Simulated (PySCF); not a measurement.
H$_{6}$BP, charge -1, doublet, at a GFN2-xTB geometry (a state made from the parent by changing its charge; the spin is typed, not shown lowest) (in this run its highest filled SCF level lies above zero, so its values depend strongly on the basis, on diffuse functions most of all). Base run: B3LYP/6-31G* (PySCF).

The PySCF input:
```python
from pyscf import gto, scf, dft

mol = gto.Mole()
mol.atom = '''
    B     0.359092    1.092579    0.709708
    H     1.497031    1.004533    1.103389
    H     0.224572    2.014918   -0.057943
    H    -0.426166    1.128521    1.626417
    P    -0.086713   -0.515713   -0.305301
    H     0.265643   -0.118857   -1.739069
    H    -1.417698   -0.312391   -0.677803
    H    -0.638154   -1.443922    0.775986
'''
mol.basis = '6-31g*'
mol.charge = -1
mol.spin = 1
mol.verbose = 4
mol.build()

mf = dft.UKS(mol)
mf.xc = 'b3lyp'
mf.kernel()
mf.analyze()
```

The base run was repeated with changes; each row names its change, and settings that it needs were set with it.

```
change                                                                                                                  ΔE vs base (mEh)  fitting functions
----------------------------------------------------------------------------------------------------------------------  ----------------  -----------------
base                                                                                                                               0.000                  -
exchange = seminumerical (SGX) (with mf = sgx.sgx_fit(mf, auxbasis='def2-universal-jfit'); with mf.with_df.dfj = True)            -0.288                166
auxbasis = def2-tzvp-ri                                                                                                          -12.931                279
auxbasis = cc-pvdz-jkfit                                                                                                          -0.089                320
auxbasis = def2-universal-jkfit                                                                                                   -0.037                311
auxbasis = even-tempered beta=2.0                                                                                                 -0.377                335
auxbasis = def2-universal-jfit                                                                                                     438.3                166
auxbasis = cc-pvtz-ri                                                                                                            -10.383                383
auxbasis = autoaux                                                                                                                -1.007                316
auxbasis = even-tempered beta=1.6                                                                                                 -0.174                508
```

A fitting set is made for a task (jfit for Coulomb, jkfit for Coulomb and exchange, ri for correlation) and for a family of orbital bases.

Open shells are given as the SCF converged; they aren't shown to be the lowest states, and a large step between rows can be another state.
